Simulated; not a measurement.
Reactions of `[Cl][Sn][Cl]`.

Isolated molecules relaxed with PBE0-D4/def2-TZVP; ΔE leaves out vibrations. CCSD(T)/CBS adds triple-zeta CCSD(T) − MP2 to the extrapolated MP2 energy (def2 sets, frozen cores). This one scheme is used for every species. Elements past krypton have def2 core potentials. For Sn, Te, Y outer-core shells are correlated without core-valence functions, which leaves a few kJ/mol of doubt a bond. Each species was taken in one conformer, which may not be the lowest.

**Question.** Order these by ΔE at CCSD(T)/CBS, lowest first. (Estimate.)
A. `[Cl][Sn][Cl]` + `FC(F)(F)C1=CC(C(F)(F)F)=[O+][Al-]([F])([F])[O]1` → `FC(F)(F)C1=CC(C(F)(F)F)=[O+][Sn-]([Cl])[O]1` + `[F][Al]([F])[Cl]`
B. `[Cl][Sn][Cl]` + `C[N](C)[Y]([NH2])[F]` → `C[N](C)[Sn][Cl]` + `[NH2][Y]([F])[Cl]`
C. `[Cl][Sn][Cl]` + `[SiH3]OC[TeH]` → `[SiH3][O][Sn][Cl]` + `ClC[TeH]`
D. `[Cl][Sn][Cl]` + `CC1=CC(C)=[O+][Sn-]([OH])[O]1` → `CC1=CC(C)=[O+][Sn-]([Cl])[O]1` + `[OH][Sn][Cl]`

**Answer.** B (-70.4 kJ/mol), D (-14.9 kJ/mol), C (+22.2 kJ/mol), A (+77.1 kJ/mol).

Largest T1 diagnostic: 0.017, for `CC1=CC(C)=[O+][Sn-]([OH])[O]1`.

Wall times of runs on species here: PBE0-D4/def2-TZVP vibrational analysis (8 runs), 12 s to 2.9 min each. They ran on 2 to 11 threads of various AMD EPYC and Arm Neoverse processors (where recorded), plus one NVIDIA H100 GPU for one of the runs. Some shared hosts; development build.
